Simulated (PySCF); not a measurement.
Isomers of C7H12O, one GFN2-xTB conformer each. Single-point energies are computed at PBE0/pcSseg-1 (PySCF, gas phase, no added dispersion term), electronic only.

Task: Rank them by PBE0/pcSseg-1 energy, lowest first (kcal/mol).
A. `C1C[C@H]2CC[C@@]1(O2)C`
B. `[CH3:1][O:2][C@H:3]1[CH:4]=[CH:5][CH2:6][CH2:7][CH2:8]1` with C1–O2–C3–C4 166°, O2–C3–C4–C5 142°, C4–C5–C6–C7 14°, C5–C6–C7–C8 -45°, C6–C7–C8–C3 64°
C. `[CH3:1][C:2]#[C:3][CH2:4][C@@H:5]([OH:6])[CH2:7][CH3:8]` with C3–C4–C5–O6 -63°, C4–C5–O6–H 58°, C4–C5–C7–C8 175°
D. `[CH2:1]=[CH:2][C:3]1([O:4][CH3:5])[CH2:6][CH2:7][CH2:8]1` with C1–C2–C3–O4 27°, C2–C3–O4–C5 68°, C2–C3–C6–C7 -101°, C3–C6–C7–C8 -13°, C6–C7–C8–C3 13°, C2–C3–C8–C7 100°
E. `[CH3:1][CH2:2][C:3]1=[CH:4][CH2:5][CH2:6][CH2:7][O:8]1` with C1–C2–C3–C4 -109°, C3–C4–C5–C6 16°, C4–C5–C6–C7 -45°, C5–C6–C7–O8 62°, C6–C7–O8–C3 -45°
F. `[CH2:1]=[C:2]([CH3:3])[C@@H:4]1[CH2:5][C@@H:6]1[O:7][CH3:8]` with C1–C2–C4–C5 -38°, C5–C6–O7–C8 80°
G. `[CH3:1][CH2:2][C@@H:3]1[CH2:4][CH2:5][C:6](=[O:7])[CH2:8]1` with C1–C2–C3–C4 -178°, C2–C3–C4–C5 -161°, C3–C4–C5–C6 31°, C4–C5–C6–O7 168°, C5–C6–C8–C3 -12°

Result: G (0.0), A (4.7), E (15.3), B (25.7), C (45.1), D (49.7), F (50.7).

As drawn, the lowest has a C=O bond, which the highest lacks; the highest has a three-membered ring and a C=C bond outside aromatic rings, which the lowest lacks. Neighbours under 2.5 kcal/mol apart (C=CC1(OC)CCC1 and C=C(C)[C@@H]1C[C@@H]1OC) can change places with a better method, another conformer or zero-point energy. GFN2-xTB itself gives, in the same order: 6.5, 0.0, 16.4, 27.0, 50.7, 46.4, 50.6. GFN2-xTB puts C[C@]12CC[C@H](CC1)O2 lowest instead; measured from each level's own lowest isomer, the values differ by up to 6.5 kcal/mol (CC[C@@H]1CCC(=O)C1: 6.5 against 0.0).

Task: Which frontier levels, dipoles and rotational constants go with these structures?

Result: 
| SMILES | HOMO (eV, PBE0/pcSseg-1) | LUMO (eV) | dipole (D) | A, B, C (MHz) |
| --- | --- | --- | --- | --- |
| CC[C@@H]1CCC(=O)C1 | -6.99 | -0.43 | 3.16 | 4146, 1279, 1033 |
| C[C@]12CC[C@H](CC1)O2 | -7.42 | 1.27 | 1.47 | 3212, 2282, 1906 |
| CCC1=CCCCO1 | -6.16 | 0.99 | 0.99 | 4185, 1447, 1194 |
| CO[C@H]1C=CCCC1 | -6.91 | 0.51 | 1.49 | 4357, 1413, 1136 |
| CC#CC[C@@H](O)CC | -7.25 | 1.11 | 1.84 | 3293, 1024, 938.6 |
| C=CC1(OC)CCC1 | -7.25 | 0.15 | 1.11 | 2852, 1866, 1432 |
| C=C(C)[C@@H]1C[C@@H]1OC | -6.78 | 0.60 | 1.45 | 3215, 1437, 1251 |

Run times: 7 timed runs behind this (PBE0/pcSseg-1 NMR shielding; inputs of 20 atoms) took 28 to 90 s of wall time each (median 33 s), on one thread of various Arm Neoverse and Intel Xeon processors (where recorded). Some hosts were shared with other jobs, which can slow a run.
